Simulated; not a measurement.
Results of a calculation; reference values are marked as such.
Coherent X-ray form factor from a spherical all-electron density. Code: a radial shooting solver on a logarithmic mesh with Libxc functionals. Model: scalar-relativistic Kohn-Sham, PBEsol, spin-polarised, spherical densities, point nucleus.

| sin(theta)/lambda (1/angstrom) | f0 (electrons) |
|---|---|
| 0.05 | 87.458 |
| 0.1 | 83.719 |
| 0.15 | 79.287 |
| 0.2 | 74.941 |
| 0.25 | 70.839 |
| 0.3 | 66.996 |
| 0.4 | 60.134 |
| 0.5 | 54.268 |
| 0.6 | 49.155 |
| 0.8 | 40.743 |
| 1 | 34.349 |
| 1.25 | 28.207 |
| 1.5 | 23.380 |
| 2 | 17.052 |

The species is in the configuration that NIST lists as its ground one. Which atom or ion scatters so?

Answer. The thorium ion Th+, [Rn] 6d1 7s2. Extrapolating in s^2 from the first two rows gives f0(0) = 88.7, near the electron count 89; among species with that count, the fall with angle is slower the higher Z, and the table is that of Z = 90; from so few rows the species is fixed only to a neighbour or two.

The calculation behind this needed 0.35 s of wall time on one thread (processor not recorded).
